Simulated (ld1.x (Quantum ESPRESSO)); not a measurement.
Values are calculated unless marked as measured or tabulated.
Pseudopotentials across the periodic table

Generated with ld1.x 7.5 (TM, RRKJ, ultrasoft, PAW), atompaw 4.2 or ONCVPSP 4.0.1. The cutoff is in Ry: for ld1.x and atompaw files where the sum of valence levels is converged to 10 mRy in a Bessel basis, for ONCV files where the hardest occupied wave has 1 mHa per electron of residual kinetic energy. The error is the largest all-electron minus pseudo excitation energy over each file’s own test configurations (ionisations up to +4, promotions, holes and added fractions of an electron), all of which were solved. The labels leave out finer settings (local radius, basis sizes, second energies), which also bear on the numbers. Spin-polarised tests are not counted. The rows are a selection from randomly drawn settings: files with unsolved tests, undetermined cutoffs or missed reference levels are left out.

A true bound ghost makes a file unfit for plane-wave use even where its test errors are small: the radial tests pick states by their node count and pass the ghost by.

```tsv
element	potential	cutoff (Ry)	largest error (meV)	bound ghosts
Cu	TM semilocal, PBE, scalar-relativistic, rc 1.20/1.05/1.20 (spd), local s, core correction no, reference 3s2 3p6 3d9 4s0 4p0	180	+1503	none
Pd	PAW, LDA (PZ), scalar-relativistic, rc 1.75/2.25/1.70 (spd), local smoothed, core correction yes, reference 4s2 4p6 4d9 5s1 5p0	40	-3017	none
Pt	PAW, PBE, scalar-relativistic, rc 1.50/2.25/1.55/2.15 (spdf), local smoothed, core correction yes, reference 5s2 5p6 5d8 6s0 6p0	45	-43	none
Po	TM, PBEsol, fully relativistic, rc 1.60/2.25/1.50 (spd), local s, core correction yes, reference 5d10 6s2 6p4	60	-178	none
```

(1) Fill in the row for Fe: ultrasoft, LDA (PZ), scalar-relativistic, rc 1.36/1.40/1.40 (spd), local smoothed, core correction yes, reference 3s2 3p6 3d6 4s2 4p0.

(2) Fill in the row for Ac: TM, PBE, fully relativistic, rc 2.75/2.65/4.15/3.30 (spdf), local smoothed, core correction yes, reference 6p6 6d2 7s1 7p0.

(3) Fill in the row for Sr: RRKJ, PBE, scalar-relativistic, rc 3.10/1.95/2.40 (spd), local s, core correction no, reference 4p6 4d0 5s2 5p0.

## Answers

(1) cutoff 55 Ry, largest error -24 meV, bound ghosts: none.

(2) cutoff 18 Ry, largest error -95 meV, bound ghosts: s.

(3) cutoff 35 Ry, largest error -541 meV, bound ghosts: none.

Run times: 7 timed runs behind this took 1.2 to 2.7 s of wall time each (median 1.9 s), on one thread (processor not recorded).
